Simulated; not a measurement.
Isoelectronic series with 12 electrons, all held in the configuration [Ne] 3s2, which need not be the ground one along the series. Calculated with a radial shooting solver on a logarithmic mesh with Libxc functionals: scalar-relativistic Kohn-Sham, BLYP, spin-unpolarised, spherical densities, point nucleus. Total energies (hartree) and mean radii <r> (bohr):

| ion | E (hartree) | 3s | 2p | 2s |
|---|---|---|---|---|
| Mg | -200.41792 | 3.136 | 0.6900 | 0.6980 |
| Ca8+ | -658.41595 | 0.9989 | 0.3235 | 0.3612 |
| Ni16+ | -1393.84436 | 0.6170 | 0.2118 | 0.2417 |
| Kr24+ | -2413.67831 | 0.4461 | 0.1570 | 0.1806 |
| Ru32+ | -3728.25245 | 0.3479 | 0.1244 | 0.1432 |
| Te40+ | -5351.59608 | 0.2838 | 0.1027 | 0.1178 |
| Nd48+ | -7302.2436 | 0.2383 | 0.08708 | 0.09935 |
| Er56+ | -9604.4987 | 0.2041 | 0.07533 | 0.08518 |
| Os64+ | -12290.4081 | 0.1772 | 0.06612 | 0.07386 |
| Po72+ | -15402.9515 | 0.1554 | 0.05869 | 0.06453 |
| U80+ | -19001.4835 | 0.1371 | 0.05255 | 0.05660 |

Run times: 11 timed runs behind this took 0.06 to 0.08 s of wall time each (median 0.07 s), on one thread (processor not recorded).
